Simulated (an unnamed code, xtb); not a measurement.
One start, two levels: C2H11NSi2 (intended: SMILES C[C@@H]([SiH3])N[SiH3]), every atom displaced at random, sigma 0.10 A.

```xyz
16

C      1.3604    -0.1668     1.3991
C      0.5801    -0.1683     0.0913
Si    -0.8819    -1.0674     0.3294
N      0.1500     1.3506     0.1884
Si    -0.4664     1.2979    -1.7136
H      0.7636     0.0169     2.1276
H      1.7903    -1.1615     1.4735
H      2.0702     0.4570     1.2071
H      1.0893    -0.7226    -0.6780
H     -1.7840    -1.0714     1.6901
H     -1.8254    -1.6971    -0.7990
H     -0.3768    -2.7769     0.7706
H     -0.9618     1.3877     0.6229
H     -1.5313     0.6204    -2.1343
H     -0.7870     2.7652    -1.9041
H      0.8110     0.9362    -2.6712
```
Charge 0, spin multiplicity 1.

With GFN2-xTB as run in xtb the first stationary point (minimum) lies 129.3 kcal/mol below the start; the intended bonds are there; point group C1.

What does B3LYP (VWN5)/def2-TZVP, restricted as run in the unnamed code give from the same start?

The same connectivity: the first stationary point (minimum) lies 131.9 kcal/mol below the start; the intended bonds are there; point group C1.
Distances (Å): C1–C2 1.535, C1–H6 1.094, C1–H7 1.093, C1–H8 1.093, C2–Si3 1.905, C2–N4 1.469, C2–H9 1.097, Si3–H10 1.487, Si3–H11 1.482, Si3–H12 1.486, N4–Si5 1.723, N4–H13 1.009, Si5–H14 1.485, Si5–H15 1.482 (the first ones only); angles (°): C2–C1–H6 111.1, C2–C1–H7 111.4, C2–C1–H8 110.7, H6–C1–H7 107.7, H6–C1–H8 107.6, H7–C1–H8 108.2, C1–C2–Si3 113.7, C1–C2–N4 113.3, C1–C2–H9 108.1, Si3–C2–N4 108.3, Si3–C2–H9 106.1, N4–C2–H9 107.0, C2–Si3–H10 108.3, C2–Si3–H11 110.2 (the first ones only).  Bonds are judged by distance (1.2 times the sum of covalent radii, 1.32 for bridging hydrogen, 1.5 where pieces are held stiffly; atoms across a flat four-ring of two O, N, S or halogen bridges, and doubly bridged s-block atoms, are not joined).
